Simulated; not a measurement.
Gas-phase electronic energies from the program, PBE0-D4/def2-TZVP geometries. CBS: MP2 limit from def2 TZ/QZ plus the TZ coupled-cluster correction, frozen cores. This one scheme is used for every species. DFT in def2-TZVPP. One conformer a species, not always the lowest.

Reaction (cleavage of the B–Si bond): `OB(O)[SiH2]F` + `O=C/C=C\O` → `O[B-]1(O)OC=CC=[O+]1` + `F[SiH3]`

```csv
level,ΔE (eV)
PBE-D4,-0.95
r2SCAN-D4,-1.20
PBE0-D4,-1.11
ωB97M-V,-1.25
B2PLYP,-1.16
PBE,-0.90
CCSD/def2-TZVPP,-1.26
MP2/def2-QZVPP,-1.25
```

What does CCSD(T)/CBS give? (Estimate.)

Computed: -1.20 eV. The listed levels differ from it by 0.25, 0.00, 0.09, -0.05, 0.04, 0.30, -0.06, -0.05 eV.

Largest T1 diagnostic among the species: 0.018.

From PBE to PBE0 (25 % exact exchange), in def2-TZVPP and without D4, ΔE moves by −0.17 eV. The D4 term adds −0.08 eV with B3LYP and −0.04 eV with PBE0; it sums over pairs of atoms, weighted by their polarisabilities, and B3LYP, whose exchange is more repulsive, gets the larger term. In def2-TZVPP, CCSD(T) changes the Hartree–Fock value by +0.14 eV (the triples alone add +0.02 eV) and MP2 changes it by +0.10 eV.

B3LYP here is the variant with VWN-RPA as its local correlation; programs differ in this.

CCSD(T)/CBS has its own doubt, a few kJ/mol and more with outer-core shells, so smaller differences from it don't rank the levels.

Wall times of runs on species here (5 to 13 atoms): PBE-D4/def2-TZVPP single point (4 runs), 0.65 to 3.6 s each on 2 threads, plus one NVIDIA H100 GPU for one of the runs; PBE0-D4/def2-TZVP vibrational analysis (3 runs), 7.5 s to 3.1 min each on 2 threads. They ran on AMD EPYC 7R13 or Intel Xeon Platinum 8259CL (where recorded). Some hosts and some GPUs were shared with other jobs. The program was a development build.
